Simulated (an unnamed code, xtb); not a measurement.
One start relaxed at several levels (xtb for GFN2-xTB, else the unnamed code in def2-TZVP; the unnamed code runs restricted): O3Si3, start arrangement: octahedron, atoms in the order Si-O-Si-O-Si-O.

```xyz
6

Si     0.3769     0.7990     0.8410
O     -0.0641     0.8936    -0.8203
Si    -1.1535     0.2093     0.3181
O      0.0641    -0.8936     0.8203
Si     1.1535    -0.2093    -0.3181
O     -0.3769    -0.7990    -0.8410
```
Charge 0, spin multiplicity 1.

The start has about C2v symmetry, which a relaxation tends to keep; saddle points are then followed down their imaginary modes, and whether a run stops on one can hang on numerical noise. Bonds are judged by distance (1.2 times the sum of covalent radii, 1.32 for bridging hydrogen, 1.5 where pieces are held stiffly; atoms across a flat four-ring of two O, N, S or halogen bridges, and doubly bridged s-block atoms, are not joined).

```json
[
 {"level": "GFN2-xTB", "first stationary point": "saddle of order 3, 293i, 223i, 83i cm⁻¹", "lowering from it (kcal/mol)": "64.7", "final structure": "planar, 6 bonds (3 O with 2 neighbours, 3 Si with 2 neighbours)", "point group": "D3h", "O–Si bonds (Å)": "1.644", "lowest mode (cm⁻¹)": "102", "rough cost (core-s, shared machine)": "-"},
 {"level": "PBE-D3(BJ)", "first stationary point": "minimum", "lowering from it (kcal/mol)": "0.0", "final structure": "planar, 6 bonds (3 O with 2 neighbours, 3 Si with 2 neighbours)", "point group": "D3h", "O–Si bonds (Å)": "1.688", "lowest mode (cm⁻¹)": "82", "rough cost (core-s, shared machine)": "200"}
]
```

The multiplicity was held at 1; other spin states were not compared, and one may lie lower.
